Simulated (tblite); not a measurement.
C5H7BO2.
SMILES with atom numbers: `[OH:1][B:2]([OH:3])[C:4]1=[CH:5][CH:6]=[CH:7][CH2:8]1` (hydrogens: H9 on O1; H10 on O3; H11 on C5; H12 on C6; H13 on C7; H14, H15 on C8)

Computed with GFN2-xTB (tblite), gas phase: L-BFGS steps from a force-field or distance-geometry start until the largest atomic force falls under 0.01 eV/Å.

At the end of the run (lengths in Å): B2–O3 1.354, O1–B2 1.366, C4=C5 1.354, B2–C4 1.561, C4–C8 1.502, O3–H10 0.958, C8–H15 1.091, B2–C4–C5 129.1°, B2–C4–C8 123.5°, O3–B2–C4 118.7°, O1–B2–O3 117.7°, O1–B2–C4–C5 1°, B2–C4–C5–C6 179°, C4–C5–C6–C7 0°, H10–O3–B2–O1 0°, H9–O1–B2–O3 180°.

**Question.** These geometries were met on the way; a selection of coordinates is given. Order them by energy above the end point, lowest first.
A. B2–O3 1.356, O1–B2 1.359, C4=C5 1.356, B2–C4 1.588, C4–C8 1.528, O3–H10 0.947, C8–H15 1.083, B2–C4–C5 128.0°, B2–C4–C8 124.8°, O3–B2–C4 116.2°, O1–B2–O3 121.2°, O1–B2–C4–C5 49°, B2–C4–C5–C6 -178°, C4–C5–C6–C7 1°, H10–O3–B2–O1 49°, H9–O1–B2–O3 156°
B. B2–O3 1.360, O1–B2 1.357, C4=C5 1.338, B2–C4 1.546, C4–C8 1.499, O3–H10 0.954, C8–H15 1.096, B2–C4–C5 130.3°, B2–C4–C8 121.6°, O3–B2–C4 116.9°, O1–B2–O3 116.4°, O1–B2–C4–C5 34°, B2–C4–C5–C6 -172°, C4–C5–C6–C7 1°, H10–O3–B2–O1 49°, H9–O1–B2–O3 166°
C. B2–O3 1.478, O1–B2 1.465, C4=C5 1.313, B2–C4 1.551, C4–C8 1.486, O3–H10 0.982, C8–H15 1.115, B2–C4–C5 123.1°, B2–C4–C8 126.4°, O3–B2–C4 117.0°, O1–B2–O3 115.1°, O1–B2–C4–C5 58°, B2–C4–C5–C6 180°, C4–C5–C6–C7 1°, H10–O3–B2–O1 47°, H9–O1–B2–O3 155°
D. B2–O3 1.361, O1–B2 1.370, C4=C5 1.358, B2–C4 1.584, C4–C8 1.515, O3–H10 0.951, C8–H15 1.095, B2–C4–C5 132.4°, B2–C4–C8 119.9°, O3–B2–C4 115.0°, O1–B2–O3 120.8°, O1–B2–C4–C5 34°, B2–C4–C5–C6 -176°, C4–C5–C6–C7 -1°, H10–O3–B2–O1 12°, H9–O1–B2–O3 -174°
E. B2–O3 1.362, O1–B2 1.370, C4=C5 1.356, B2–C4 1.573, C4–C8 1.504, O3–H10 0.961, C8–H15 1.082, B2–C4–C5 131.8°, B2–C4–C8 119.7°, O3–B2–C4 115.3°, O1–B2–O3 117.8°, O1–B2–C4–C5 28°, B2–C4–C5–C6 -172°, C4–C5–C6–C7 0°, H10–O3–B2–O1 33°, H9–O1–B2–O3 177°

**Answer.** D (0.128 eV), E (0.242 eV), B (0.399 eV), A (0.656 eV), C (1.204 eV).

```tsv
step	E above end (eV)	rms distance from the end, all atoms (Å)	largest force (eV/Å)	rms shift of all bonds from the end (Å)
9	0.128	0.338	0.470	0.008
7	0.242	0.347	0.791	0.006
5	0.399	0.367	0.947	0.008
2	0.656	0.391	1.353	0.011
0	1.204	0.407	3.421	0.045
```

Rows stand in the order of the answer.

The GFN2-xTB geometry optimisation behind this (15 atoms in its input) took 0.78 s on one thread of Arm Neoverse N1, with a peak memory of 0.18 GiB. The host was shared with other jobs.
